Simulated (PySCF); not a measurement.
C₇H₈, charge -1, doublet, at a GFN2-xTB geometry (a state made from the parent by changing its charge; the spin is typed, not shown lowest) (in this run its highest filled SCF level lies above zero, so its values depend strongly on the basis, on diffuse functions most of all). Base run: DF-PBE/pcseg-1 (PySCF).

The PySCF input:
```python
from pyscf import gto, scf, dft

mol = gto.Mole()
mol.atom = '''
    C     1.261251   -0.453567    0.608084
    C     0.870606    0.851554    0.826526
    C    -0.273998    1.117189   -0.124126
    C    -1.398841    0.246007    0.385966
    C    -1.008196   -1.059114    0.167524
    C     0.357214   -0.991654   -0.477089
    C     0.184004    0.277579   -1.329387
    H     1.790953   -1.092082    1.307613
    H     1.036082    1.429894    1.729724
    H    -0.517403    2.170034   -0.317410
    H    -2.126385    0.586067    1.115805
    H    -1.371515   -1.935909    0.693694
    H     0.699453   -1.895404   -0.997854
    H    -0.582939    0.177590   -2.103526
    H     1.119505    0.631845   -1.773036
'''
mol.basis = 'pcseg-1'
mol.charge = -1
mol.spin = 1
mol.verbose = 3
mol.build()

mf = dft.UKS(mol)
mf.xc = 'pbe'
mf = mf.density_fit(auxbasis='def2-universal-jkfit')
mf.kernel()
```

The base run was repeated with changes; each row names its change, and settings that it needs were set with it.

| change | ΔE vs base (mEh) | grid points | electrons on the grid |
|---|---|---|---|
| base | 0.000 | 177296 | 51.00004 |
| grids.level = 7 | 0.006 | 1006808 | 51.00000 |
| grids.atom_grid = (75, 302) | 0.000 | 217536 | 51.00004 |
| grids.radi_method = delley | 0.000 | 189104 | 51.00004 |
| grids.level = 1 | -0.019 | 56040 | 51.00020 |
| grids.prune = dft.gen_grid.sg1_prune | -0.034 | 78736 | 51.00013 |
| grids.prune = dft.gen_grid.treutler_prune | 0.001 | 152776 | 51.00005 |
| small_rho_cutoff = 0 | 0.000 | 177296 | 51.00004 |
| grids.becke_scheme = stratmann | 0.000 | 177296 | 51.00004 |
| grids.level = 5 | 0.005 | 489168 | 51.00000 |
| grids.level = 0 | 61.291 | 12568 | 50.98358 |

Open shells are given as the SCF converged; they aren't shown to be the lowest states, and a large step between rows can be another state.
